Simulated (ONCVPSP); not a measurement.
# Pseudopotentials across the periodic table

Generated with ld1.x 7.5 (TM, RRKJ, ultrasoft, PAW), atompaw 4.2 or ONCVPSP 4.0.1. The cutoff is in Ry: for ld1.x and atompaw files where the sum of valence levels is converged to 10 mRy in a Bessel basis, for ONCV files where the hardest occupied wave has 1 mHa per electron of residual kinetic energy. The error is the largest all-electron minus pseudo excitation energy over each file’s own test configurations (ionisations up to +4, promotions, holes and added fractions of an electron), all of which were solved. The labels leave out finer settings (local radius, basis sizes, second energies), which also bear on the numbers. Spin-polarised tests are not counted. The rows are a selection from randomly drawn settings: files with unsolved tests, undetermined cutoffs or missed reference levels are left out.

A true bound ghost makes a file unfit for plane-wave use even where its test errors are small: the radial tests pick states by their node count and pass the ghost by.

| element | potential | cutoff (Ry) | largest error (meV) | bound ghosts |
| --- | --- | --- | --- | --- |
| Mn | ONCV, LDA (Perdew-Zunger), scalar-relativistic, rc 1.60/0.90/1.80 (spd), local smoothed, core correction yes, reference 3s2 3p6 3d5 4s1, qcut 6.6/8.5/9.1, projectors 2/1/3 | 63 | +80 | none |
| Os | ONCV, PW91, fully relativistic, rc 1.65/1.85/2.45 (spd), local smoothed, core correction yes, reference 5s2 5p6 5d6 6s1 6p1, qcut 8.7/7.3/7, projectors 2/2/3 | 50 | -140 | none |
| Pb | ONCV, PBE, fully relativistic, rc 2.05/2.05/1.55/0.65 (spdf), local smoothed, core correction yes, reference 4f14 5d10 6s2 6p1, qcut 2.5/4.3/8.2/23.9, projectors 2/2/2/1 | 533 | +17 | s, p3/2, p1/2 |
| Bi | ONCV, PBE, scalar-relativistic, rc 1.30/1.40/1.90 (spd), local smoothed, core correction no, reference 5s2 5p6 5d10 6s1.75 6p3.25, qcut 9.1/8.2/9.4, projectors 3/2/2 | 64 | -332 | none |
| U | ONCV, PBE, scalar-relativistic, rc 3.60/2.20/3.60/1.85 (spdf), local smoothed, core correction yes, reference 5f2.5 6p6 6d1.5 7s2, qcut 1.7/4.9/4.6/8.4, projectors 2/2/2/2 | 64 | -138 | none |
| Md | ONCV, PBEsol, fully relativistic, rc 2.00/2.00/1.60/0.90 (spdf), local smoothed, core correction yes, reference 5f13 6s2 6p6 7s2, qcut 6.8/8.3/5.9/14.4, projectors 2/2/2/2 | 195 | -42 | s, p3/2, d5/2, p1/2, d3/2 |

(1) Fill in the row for Pd: ONCV, PBE, scalar-relativistic, rc 1.10/1.60/1.85 (spd), local smoothed, core correction yes, reference 4s2 4p6 4d9.5, qcut 6.7/9.6/9.1, projectors 1/1/2.

Results:

(1) cutoff 255 Ry, largest error +60 meV, bound ghosts: none.

Time and hardware: 7 timed runs behind this needed 4.5 to 12 s of wall time each (median 6.5 s), on one thread (processor not recorded).
